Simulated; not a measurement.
Db XCI, configuration [Ne] 3s2 3p3 (the NIST ground configuration).

All-electron calculation, Dirac Kohn-Sham, LDA (Slater exchange, Perdew-Wang correlation), spin-unpolarised, spherical densities, finite nucleus; open shells are shared between the two j in proportion to 2j + 1; Fermi nuclear charge, rms radius 5.96 fm (estimated from 0.836 A^(1/3) + 0.57 fm). Program: a radial shooting solver on a logarithmic mesh with Libxc functionals.

Energy parts (hartree):
part                       energy
total                 -27872.9880
kinetic                40284.4500
electron-nucleus      -69870.1752
Hartree                 1967.4212
exchange-correlation    -254.6840

Orbitals (lengths in bohr, moments of r in powers of bohr; <r^-3> diverges for s and p1/2; r(max) is where P^2 peaks):
orbital  occ.  eigenvalue (hartree)    r(max)      <r>  <r^-3>
1s1/2       2             -6261.657  0.006223  0.01106       -
2s1/2       2             -1497.633   0.03896  0.04510       -
2p1/2       2             -1468.544   0.02640  0.03559       -
2p3/2       4             -1184.924   0.03705  0.04743   59260
3s1/2       2             -596.5831    0.1076   0.1127       -
3p1/2       1             -585.7416   0.09799   0.1040       -
3p3/2       2             -507.7986    0.1166   0.1220   18410
3d3/2       0             -494.6739   0.08723   0.1031    3413
3d5/2       0             -479.1503   0.09192   0.1082    2405
4s1/2       0             -313.8849    0.2169   0.2141       -
4p1/2       0             -309.2930    0.2090   0.2064       -
4p3/2       0             -278.2606    0.2358   0.2308    7717

The highest occupied level is 3p3/2 at -13817.9 eV. Summed over all electrons, <r^2> = 0.09635 bohr^2, which gives a Langevin (diamagnetic) susceptibility term of -0.0763 x 10^-6 cm^3/mol. The density falls to 0.001 e/bohr^3 at r = 0.39 bohr. For comparison, the ionisation energy in NIST's Atomic Spectra Database is 13900 eV (theoretical). In exact Kohn-Sham theory the highest level is minus the ionisation energy, but local and semilocal functionals leave it too shallow, through self-interaction and a potential that decays too fast; potentials with the right tail come closer. The electron density at the nucleus is 1.848e+07 e/bohr^3.

Beside tabulated values, note that spin-unpolarised runs miss the spin-polarisation part of the exchange energy of open shells.

The run behind this took 0.06 s of wall time on one thread of Arm Neoverse V2. The host was shared with other jobs.
